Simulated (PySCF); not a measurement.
## Removing an electron from Rh(PH2)(CO)4

Rh(PH2)(CO)4, C4H2O4PRh (singlet state).
Cartesian coordinates in Å at the PBE0-D3(BJ)/def2-SVP level; atoms count from 1:
```xyz
12
C4H2O4PRh angstrom
Rh     0.0842   -0.1390   -0.3691
P      0.1280   -0.1185    2.1061
H      0.5584    1.2322    2.2944
H     -1.2412    0.2277    2.3352
C      0.0403   -0.1129   -2.2966
O      0.0054   -0.0785   -3.4323
C      2.0286   -0.2129   -0.2177
O      3.1618   -0.2524   -0.1139
C     -0.8826    1.5173   -0.1349
O     -1.4615    2.4864    0.0261
C     -0.8689   -1.8290   -0.1509
O     -1.4371   -2.8030    0.0044
```

Level: B3LYP/def2-SVPD (PySCF). Frontier orbitals with their largest atomic shares (Löwdin; up to four atoms above 4 %):

```tsv
orbital	ε (eV)	main atoms
HOMO−3	-8.94	Rh1 33 %, P2 33 %, H4 8 %, H3 8 %
HOMO−2	-7.67	Rh1 49 %, P2 12 %, C11 7 %, C7 6 %
HOMO−1	-7.37	Rh1 54 %, C9 9 %, C7 8 %, C11 7 %
HOMO	-6.89	?
LUMO	-1.75	Rh1 37 %, P2 32 %, C5 5 %, H4 4 %
LUMO+1	-1.46	C5 17 %, C11 16 %, C7 12 %, O12 10 %
LUMO+2	-1.43	C7 17 %, C5 15 %, C11 14 %, C9 13 %
```

Task: What vertical ionisation energy does ΔSCF give, and how far is −ε(HOMO) from it?

Result: ΔSCF: 8.74 eV (843 kJ/mol; threshold wavelength 142 nm); ⟨S²⟩ of the doublet left behind is 0.763, against 0.75 for a pure doublet. −ε(HOMO) is 6.89 eV, 1.85 eV below it. For the exact functional −ε(HOMO) would equal the first vertical ionisation energy; B3LYP (global hybrid, 20 % exact exchange) falls short of its own ΔSCF value by 21 %. Holes in the HOMO−1 and HOMO−2 were tried too where these lie within 1.2 eV of the HOMO; the lowest converged state counts.

Task: On which atoms does the HOMO lie?

Result: P2 (phosphorus bonded to Rh and 2 H) 49 %, Rh1 (rhodium bonded to 4 C and P) 22 %, H3 (hydrogen on phosphorus) 6 %, H4 (hydrogen on phosphorus) 6 %. The HOMO−1 lies 0.48 eV lower.

Task: And the vertical electron affinity, the fundamental gap, Mulliken's electronegativity and the hardness (with the factor ½)?

Result: EA = 0.13 eV by ΔSCF (−ε(LUMO) = 1.75 eV). IE − EA = 8.61 eV against an orbital gap of 5.14 eV; (IE + EA)/2 = 4.44 eV; (IE − EA)/2 = 4.30 eV. Parr's electrophilicity index (IE + EA)²/[8(IE − EA)] is 1.14 eV.

Task: Shift the occupied levels rigidly so that −ε(HOMO) equals the ΔSCF value. What binding energies result?

Result: The shift is +1.85 eV: HOMO 8.74, HOMO−1 9.22, HOMO−2 9.52, HOMO−3 10.79 eV. A rigid shift is only a rough guide to the deeper ionisations.

Task: With α = 126.4 au, estimate the like-pair dispersion coefficient by London's formula C6 = (3/4)α²I.

Result: I = 0.3210 Eh, so C6 ≈ 3850 au, a rough estimate.

Geometry: PBE0-D3(BJ)/def2-SVP; no solvent, vibrations or thermal averaging. Atoms past krypton carry effective core potentials; spin–orbit coupling is left out.

The run behind these numbers computed excited states and ΔSCF ions as well. On one thread of an Intel Xeon at 2.50 GHz, shared host with 64 logical CPUs at a one-minute load of 56, this took 22 min wall, 18 min CPU (grids of density and orbitals included) and 1.3 GiB of memory at its peak.
